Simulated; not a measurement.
Results of a calculation; reference values are marked as such.
All-electron atom: the berkelium ion Bk3+ in [Rn] 5f8. Code: a radial shooting solver on a logarithmic mesh with Libxc functionals. Model: Dirac Kohn-Sham, PBEsol, spin-unpolarised, spherical densities, point nucleus; open shells are shared between the two j in proportion to 2j + 1.

Normalised radial functions P(r) = r R(r) (large component), r in bohr:

r           5d3/2    5d5/2
0.002235   0.0006   0.0002
0.003005   0.0011   0.0005
0.00404    0.0022   0.0010
0.005432   0.0044   0.0023
0.007245   0.0085   0.0051
0.00974    0.0170   0.0112
0.0131     0.0334   0.0239
0.01747    0.0630   0.0483
0.02348    0.1168   0.0947
0.03157    0.2043   0.1740
0.04211    0.3245   0.2884
0.05661    0.4611   0.4276
0.07612    0.5382   0.5235
0.1023     0.4332   0.4556
0.1365     0.0703   0.1318
0.1835    -0.4611  -0.3904
0.2467    -0.7580  -0.7369
0.3291    -0.4313  -0.4929
0.4424     0.4463   0.3363
0.5948     1.2053   1.1315
0.7933     1.2784   1.2818
1.067      0.8110   0.8598
1.434      0.3230   0.3639
1.928      0.0780   0.0947
2.572      0.0109   0.0146
3.457      0.0007   0.0010
4.648      0.0000   0.0000

5d3/2: eigenvalue -156.92 eV, 2 radial nodes at r = 0.142, 0.385 bohr, <r> = 0.773 bohr, 90 % of the charge inside 1.12 bohr. 5d5/2: eigenvalue -145.16 eV, 2 radial nodes at r = 0.148, 0.398 bohr, <r> = 0.800 bohr, 90 % of the charge inside 1.16 bohr.

Time and hardware: the calculation behind this needed 0.24 s of wall time on one thread (processor not recorded).
